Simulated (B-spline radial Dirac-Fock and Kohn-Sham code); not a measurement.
## Scattering functions of Se²⁺

System: selenium as Se²⁺, 1s2 2s2 2p6 3s2 3p6 3d10 4s2 4p2, inside a Watson sphere of charge -2 and radius 3 Å (a model of the Madelung potential; inside it an electron's potential energy is raised by 9.6 eV).

Input of the calculation (task.json; shells as n, l, electrons):

```json
{"items": [{
  "Z": 34,
  "q": 2,
  "cfg": [[1, 0, 2], [2, 0, 2], [2, 1, 6], [3, 0, 2], [3, 1, 6], [3, 2, 10], [4, 0, 2], [4, 1, 2]],
  "A": 80,
  "rrms": 4.14,
  "watson": [-2, 3.0],
  "do": ["scatter"],
  "s": [0.0, 0.05, 0.1, 0.15, 0.2, 0.25, 0.3, 0.35, 0.4, 0.45, 0.5, 0.6, 0.7, 0.8, 0.9, 1.0, 1.1, 1.2, 1.4, 1.6, 1.8, 2.0, 2.5, 3.0, 3.5, 4.0, 5.0, 6.0],
  "pz": [0, 0.1, 0.2, 0.3, 0.4, 0.5, 0.6, 0.8, 1.0, 1.2, 1.4, 1.6, 1.8, 2.0, 2.5, 3.0, 4.0, 5.0, 7.0, 10.0, 15.0, 20.0, 30.0, 40.0, 60.0, 100.0],
  "hv_scatter": [1000, 2000, 30000, 50000, 100000, 200000, 500000, 1000000]
}]}
```

Launch: `python xray_run.py task.json out`

Calculated with a radial finite-basis atomic code, using Dirac-Fock orbitals of the configuration average with a finite nucleus. f₀ is the Fourier transform of the spherical electron density, S the Waller-Hartree incoherent function, and s = sin θ/λ.

| s (Å⁻¹) | f₀ | S |
| --- | --- | --- |
| 0 | 32.000 | 0.000 |
| 0.05 | 31.565 | 0.535 |
| 0.1 | 30.378 | 1.878 |
| 0.15 | 28.722 | 3.515 |
| 0.2 | 26.893 | 5.088 |
| 0.25 | 25.092 | 6.491 |
| 0.3 | 23.405 | 7.754 |
| 0.35 | 21.842 | 8.929 |
| 0.4 | 20.382 | 10.050 |
| 0.45 | 19.001 | 11.127 |
| 0.5 | 17.687 | 12.160 |
| 0.6 | 15.258 | 14.078 |
| 0.7 | 13.134 | 15.797 |
| 0.8 | 11.354 | 17.336 |
| 0.9 | 9.923 | 18.712 |
| 1 | 8.807 | 19.934 |
| 1.1 | 7.952 | 21.010 |
| 1.2 | 7.299 | 21.949 |
| 1.4 | 6.395 | 23.483 |
| 1.6 | 5.775 | 24.674 |
| 1.8 | 5.261 | 25.635 |
| 2 | 4.781 | 26.438 |
| 2.5 | 3.656 | 27.961 |
| 3 | 2.743 | 28.977 |
| 3.5 | 2.107 | 29.646 |
| 4 | 1.702 | 30.101 |
| 5 | 1.292 | 30.687 |
| 6 | 1.092 | 31.076 |

f₀ starts at the number of electrons, 32, and has fallen to half at s ≈ 0.57 Å⁻¹. The sum of ⟨r²⟩ over the electrons is 24.20 bohr².
